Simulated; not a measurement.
All-electron atom: Md IV in [Rn] 5f10 6d2 (not the ground configuration). Calculated with a radial shooting solver on a logarithmic mesh with Libxc functionals: scalar-relativistic Kohn-Sham, SOGGA, spin-unpolarised, spherical densities, point nucleus.

Local quantities along the radius. ELF = 1/(1 + alpha^2) is the electron localisation function; alpha = (tau - tau_W)/tau_unif compares the Pauli kinetic energy density with that of the uniform gas; r v_xc is r times the local exchange-correlation potential (hartree bohr). tau is taken from the large components.

| r (bohr) | ELF | alpha | r v_xc |
|---|---|---|---|
| 0.000687 | 1.000 | 0.01540 | -0.1412 |
| 0.0009385 | 1.000 | 0.01833 | -0.1639 |
| 0.001292 | 0.999 | 0.02275 | -0.1947 |
| 0.00178 | 0.999 | 0.02968 | -0.2334 |
| 0.002432 | 0.998 | 0.04098 | -0.2782 |
| 0.003349 | 0.996 | 0.06211 | -0.3300 |
| 0.004611 | 0.989 | 0.1051 | -0.3842 |
| 0.0063 | 0.962 | 0.1995 | -0.4337 |
| 0.008676 | 0.840 | 0.4359 | -0.4740 |
| 0.01195 | 0.524 | 0.9538 | -0.5020 |
| 0.01645 | 0.334 | 1.411 | -0.5401 |
| 0.02248 | 0.483 | 1.034 | -0.6470 |
| 0.03096 | 0.723 | 0.6193 | -0.7935 |
| 0.04263 | 0.691 | 0.6682 | -0.8809 |
| 0.05824 | 0.393 | 1.242 | -0.8947 |
| 0.0802 | 0.468 | 1.065 | -1.030 |
| 0.1104 | 0.701 | 0.6537 | -1.222 |
| 0.1509 | 0.427 | 1.159 | -1.191 |
| 0.2078 | 0.459 | 1.087 | -1.313 |
| 0.2862 | 0.710 | 0.6390 | -1.510 |
| 0.3909 | 0.374 | 1.294 | -1.307 |
| 0.5384 | 0.500 | 1.000 | -1.352 |
| 0.7414 | 0.592 | 0.8305 | -1.422 |
| 1.013 | 0.428 | 1.157 | -1.297 |
| 1.395 | 0.534 | 0.9341 | -1.221 |
| 1.921 | 0.416 | 1.184 | -1.002 |
| 2.624 | 0.109 | 2.865 | -0.6661 |
| 3.614 | 0.014 | 8.382 | -0.4531 |
| 4.977 | 0.001 | 35.84 | -0.2593 |
| 6.799 | 0.000 | 377.7 | -0.08049 |

On this mesh the ELF has minima near r = 0.016, 0.068, 0.18, 0.46, 1.0 bohr, which separate the shells, and maxima near 0.036 (0.75), 0.11 (0.70), 0.29 (0.71), 0.63 (0.64), 1.4 (0.53).

Cost: the calculation behind this took 0.22 s of wall time on one thread (processor not recorded).
